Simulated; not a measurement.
Hf0.25-, 72.25 electrons, occupied as [Xe] 4f14 6s2 5d(up 1.25, down 1) (fractional occupations, a model configuration).

Calculated with a radial shooting solver on a logarithmic mesh with Libxc functionals: scalar-relativistic Kohn-Sham, PBE, spin-polarised, spherical densities, point nucleus.

Energy parts (hartree):
| part | energy |
|---|---|
| total | -15078.2346 |
| kinetic | 16523.3737 |
| electron-nucleus | -37205.0563 |
| Hartree | 5911.0711 |
| exchange-correlation | -307.6231 |

Orbitals (lengths in bohr, moments of r in powers of bohr; r(max) is where P^2 peaks):
| orbital | occ. | eigenvalue (hartree) | <r^4> | r(max) |
|---|---|---|---|---|
| 1s up | 1 | -2399.239 | 6.617e-07 | 0.01190 |
| 1s down | 1 | -2399.239 | 6.617e-07 | 0.01190 |
| 2s up | 1 | -410.2556 | 0.0001006 | 0.06805 |
| 2s down | 1 | -410.2554 | 0.0001006 | 0.06805 |
| 2p up | 3 | -360.1907 | 0.00007816 | 0.05567 |
| 2p down | 3 | -360.1905 | 0.00007816 | 0.05567 |
| 3s up | 1 | -93.42635 | 0.003730 | 0.1921 |
| 3s down | 1 | -93.42634 | 0.003730 | 0.1921 |
| 3p up | 3 | -78.47216 | 0.003987 | 0.1898 |
| 3p down | 3 | -78.47214 | 0.003987 | 0.1898 |
| 3d up | 5 | -60.78443 | 0.003093 | 0.1546 |
| 3d down | 5 | -60.78431 | 0.003093 | 0.1546 |
| 4s up | 1 | -18.76870 | 0.08904 | 0.4373 |
| 4s down | 1 | -18.76858 | 0.08904 | 0.4373 |
| 4p up | 3 | -13.86369 | 0.1187 | 0.4582 |
| 4p down | 3 | -13.86358 | 0.1187 | 0.4582 |
| 4d up | 5 | -7.52777 | 0.1797 | 0.4710 |
| 4d down | 5 | -7.52763 | 0.1797 | 0.4710 |
| 4f up | 7 | -0.55165 | 0.9894 | 0.4546 |
| 4f down | 7 | -0.55101 | 0.9833 | 0.4546 |
| 5s up | 1 | -2.39662 | 3.138 | 1.015 |
| 5s down | 1 | -2.39400 | 3.132 | 1.015 |
| 5p up | 3 | -1.24248 | 6.678 | 1.160 |
| 5p down | 3 | -1.23872 | 6.661 | 1.159 |
| 5d up | 1.25 | -0.04235 | 215.9 | 1.705 |
| 5d down | 1 | -0.03772 | 232.7 | 1.704 |
| 6s up | 1 | -0.13763 | 343.4 | 2.937 |
| 6s down | 1 | -0.13396 | 352.5 | 2.946 |

The highest occupied level is 5d down at -1.027 eV. Spin moment in Bohr magnetons: 0.25. Summed over all electrons, <r^2> = 79.46 bohr^2, which gives a Langevin (diamagnetic) susceptibility term of -62.9 x 10^-6 cm^3/mol.

Timing: the calculation behind this took 0.41 s of wall time on one thread (processor not recorded).
